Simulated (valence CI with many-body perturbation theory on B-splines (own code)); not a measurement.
**Fm78+: E2, M1 decay**

Computed by valence CI with perturbative core correlation (CI+MBPT): four valence electrons over a frozen Dirac-Fock core [Ar], a basis of 9 s, 9 p, 10 d, 8 f, 5 g, 3 h, 1 i functions for each j, with the one-electron correlation potential Σ1, the two-electron term Σ2, the three-electron term Σ3, Breit, model QED; selected CI, second order for the rest (own B-spline code, finite nucleus).

No measured spectrum was set against this ion. As an estimate, large intervals hold to a few tenths of a per cent, small ones and those within an open d or f shell to about a per cent. Only levels of the ground parity were solved; by the run's estimate the other parity begins above the list, which can be wrong where configurations are misplaced.

Lines 1 to 5 of 5 in falling wavelength, among levels below 2631000 cm⁻¹, chosen from the decays that carry over 1 % of a level's rate. Wavelengths and rates use the calculated energies. Electric multipoles are in the length gauge, E1 and E2 with the static RPA response of the core. S is in atomic units (e²a₀⁴ for E2 and M2, e²a₀⁶ for E3), for M1 in squared Bohr magnetons. Weak lines are less certain than strong ones. Lines between different terms over intervals too small for the method are left out, as are lines whose strength nearly cancels.

Levels are named by their leading jj configuration (3d3/2^4 stands for four electrons in 3d with j = 3/2), which in mixed levels can hold well under half, so a name can repeat and another be missing.

```
λ vac (nm)                Upper                Lower  Type   A (s⁻¹)  S (a.u.)
     303.5  (3d3/2^3 3d5/2) J=3  (3d3/2^3 3d5/2) J=2    M1  2.90e+02  2.10e+00
     97.98  (3d3/2^3 3d5/2) J=3  (3d3/2^3 3d5/2) J=4    M1  6.62e+03  1.62e+00
     53.14  (3d3/2^3 3d5/2) J=2  (3d3/2^3 3d5/2) J=1    M1  5.97e+04  1.66e+00
     4.332  (3d3/2^3 3d5/2) J=1        (3d3/2^4) J=0    M1  2.72e+08  2.46e+00
     4.005  (3d3/2^3 3d5/2) J=2        (3d3/2^4) J=0    E2  1.63e+05  7.48e-05
```

The calculation behind this took 26 s (wall time) on one thread of AMD EPYC 9R45 (Zen 5). The host was shared with other jobs, which can slow a run.
